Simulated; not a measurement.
Effect of the nuclear size on the lawrencium ion Lr+, [Rn] 5f14 7s2. All-electron calculation, Dirac Kohn-Sham, exchange-only LDA, spin-unpolarised, spherical densities, finite nucleus; Fermi nuclear charge, rms radius 5.95 fm. Program: a radial shooting solver on a logarithmic mesh with Libxc functionals. The rms radius is varied about that value; shifts are against it.

| rms radius (fm) | total energy shift (eV) | density at nucleus (e/bohr^3) | 1s1/2 shift (meV) | 2s1/2 shift (meV) | 5p1/2 shift (meV) | 6s1/2 shift (meV) | 6p1/2 shift (meV) | 7s1/2 shift (meV) | 7p1/2 (empty) shift (meV) |
|---|---|---|---|---|---|---|---|---|---|
| 5.114 | -283 | 1.753e+07 | -105000 | -20100 | -39.4 | -72.0 | -1.50 | -5.28 | 1.74 |
| 5.5124 | -149 | 1.658e+07 | -55500 | -10600 | -20.8 | -37.9 | -0.798 | -2.78 | 0.918 |
| 5.9465 | 0 | 1.567e+07 | 0.000 | 0.000 | 0.000 | 0.000 | 0.000 | 0.000 | 0.000 |
| 6.3092 | 127 | 1.499e+07 | 47200 | 9000 | 17.8 | 32.2 | 0.691 | 2.36 | -0.779 |
| 7.3499 | 501 | 1.337e+07 | 187000 | 35500 | 70.5 | 127 | 2.80 | 9.32 | -3.07 |

Slopes of the eigenvalues against <r^2> in GHz/fm^2, as finite differences over the two radii next to the reference (eigenvalue slopes, not the field-shift constants of lines): 1s1/2 2640000, 2s1/2 503000, 5p1/2 990, 6s1/2 1800, 6p1/2 38.2, 7s1/2 132, 7p1/2 (empty) -43.6.

Run times: 5 timed runs behind this took 0.16 to 0.17 s of wall time each (median 0.16 s), on one thread (processor not recorded).
